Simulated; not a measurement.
Reactions of CH8OSi2 (`C[SiH2]O[SiH3]`).

Gas-phase electronic energies from the program, PBE0-D4/def2-TZVP geometries. CBS: MP2 limit from def2 TZ/QZ plus the TZ coupled-cluster correction, frozen cores. This one scheme is used for every species. def2 core potentials past Kr. For Te outer-core shells are correlated without core-valence functions, which leaves a few kJ/mol of doubt a bond. One conformer a species, not always the lowest.

(1) Order these by ΔE at CCSD(T)/CBS, lowest first. (Estimate.)
A. `C[SiH2]O[SiH3]` + `C[SiH2]OC(C)=O` → `C[SiH](C)O[SiH3]` + `CC(=O)O[SiH3]`
B. `C[SiH2]O[SiH3]` + `[CH3][Al]([CH3])[Cl]` → `C[SiH2][Al]([CH3])[Cl]` + `CO[SiH3]`
C. `C[SiH2]O[SiH3]` + `OB(O)[TeH]` → `C[SiH2][Te]B(O)O` + silanol
D. `C[SiH2]O[SiH3]` + `C[SiH2][B](N)[AlH2]` → `C[SiH]([AlH2])O[SiH3]` + `C[SiH2]BN`
E. `C[SiH2]O[SiH3]` + `CSSS` → `[SiH3]O[SiH2]S` + `CSSC`
F. `C[SiH2]O[SiH3]` + `CSP` → `C[SiH2]SP` + `CO[SiH3]`
G. `C[SiH2]O[SiH3]` + `[OH][Al]([F])[SiH3]` → `[SiH3]O[SiH2][SiH3]` + `[CH3][Al]([OH])[F]`

Largest T1 diagnostic: 0.014, for `CC(=O)O[SiH3]`.

Results:

(1) E (-10.2 kcal/mol), D (-3.2 kcal/mol), A (-0.1 kcal/mol), G (+3.8 kcal/mol), C (+9.4 kcal/mol), F (+22.8 kcal/mol), B (+51.4 kcal/mol).

Wall-clock times of runs on species here: PBE0-D4/def2-TZVP vibrational analysis (15 runs), 22 s to 9.3 min each. They ran on 2 to 4 threads of various Arm Neoverse and Intel Xeon processors (where recorded). Some shared hosts; development build.
